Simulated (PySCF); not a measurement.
Structure from 2D NMR

Compound of formula C3H10O2Si2. Correlations simulated from computed shifts and the bond graph:

HSQC (one-bond C–H):
```tsv
δH	δC
6.64	154.7
5.17	101.2
3.97	52.7
```

COSY cross peaks (H two or three bonds apart, from the bond graph; peaks can be absent where the dihedral angle is near 90°):
```tsv
δH	δH
6.64	5.17
5.17	4.17
```

HMBC (two and three bonds, from the bond graph):
```tsv
δH	δC
6.64	101.2
5.17	154.7
4.84	154.7, 52.7
4.17	154.7, 101.2
```

All values are calculated (PySCF): PBE0/pcSseg-1 with gauge-including orbitals, geometry: GFN2-xTB. One averaged value for each set of equivalent atoms, one conformer, in vacuum, non-relativistic Hamiltonian.

δ = σ(ref) − σ, references computed at the same level: 1H (31.72 ppm), 13C (186.93 ppm) against TMS.

Exchangeable hydrogens are left out of these lists.

Problem. Which molecule is this?

Solution. `CO[SiH2]O/C=C/[SiH3]`.

Numbering as in the mapped SMILES `[CH3:1][O:2][SiH2:3][O:4]/[CH:5]=[CH:6]/[SiH3:7]`. Hydrogens are named by the atom that carries them.

- δC 154.7 is C5, an alkene carbon bearing oxygen (δH 6.64).
- δC 101.2 is C6, a β carbon of an enol-ether or enamine type C=C (δH 5.17).
- δC 52.7 is C1, a methyl carbon bonded to O (δH 3.97).
- COSY links 6.64–5.17, 5.17–4.17.

The data come from this structure; uniqueness wasn't tested.

Shifts are as computed. Against solution values, carbons near 30 ppm lie about +3 ppm off and those near 130 ppm about +5 ppm. Of 1211 compounds with measured shifts, 218 miss one by over three times the rms of a fit or turn the order of signals round; such compounds aren't used in these exercises.

Timing: the PBE0/pcSseg-1 NMR shielding run behind this (17 atoms in its input) took 36 s (wall time) on one thread of Arm Neoverse V2, with a peak memory of 0.81 GiB. The host was shared with other jobs.
